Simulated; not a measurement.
## Match the barriers

Saddle point of C₂H₇AlO, closed shell (C₂H₇AlO ([CH3][Al]([CH3])[OH]) → CH₃AlO ([CH3][Al][O]) + CH₄; bonds formed: C2–H4; bonds broken: Al1–C2, O3–H4), PBE0-D4/def2-TZVP structure:

```
11
angstrom
Al -0.3323 -0.7285 -0.4004
C 0.8117 -0.1037 1.3702
O -0.2141 -2.2706 0.1164
H 0.4454 -1.2980 1.0109
C -0.8380 0.7452 -1.5463
H 0.0619 0.6077 1.7307
H 1.5812 0.4269 0.7996
H 1.3083 -0.5063 2.2561
H 0.0404 1.2886 -1.9047
H -1.3895 0.3807 -2.4166
H -1.4752 1.4581 -1.0161
```

Computed with an electronic-structure code (basis: def2-TZVPP, with def2-QZVPP for the basis limit); correlated methods freeze the cores. Extrapolation: Hartree–Fock as exp(−7.88 √X), correlation as X^−2.97. Four methods, as single points on the PBE0-D4 structures, gave these electronic barriers from the start structure: 2.534, 2.747, 3.104, 3.607 eV.

**Question.** The methods were, in alphabetical order, BHLYP-D4, BLYP-D4, HF, PBE0-D4. Which gave which? (A judgement: the text doesn't fix the answer.)

**Answer.** Computed: BLYP-D4 2.534; PBE0-D4 2.747; BHLYP-D4 3.104; HF 3.607 eV. For comparison, CCSD(T) at an estimated basis limit (MP2 extrapolated from triple and quadruple zeta, plus CCSD(T) − MP2 in triple zeta) gives 2.853 eV.

No T1 diagnostic of these runs exceeds 0.020.

Labels in which every atom is bracketed show which atoms are joined, not bond orders.

For scale, one of the runs: CCSD(T)/def2-TZVPP, 233 basis functions (an equivalent command: `dft run in.yaml --threads 4`). Time: 76 s of wall clock on 4 CPU threads; the host was shared. Peak host memory: 4.1 GiB.
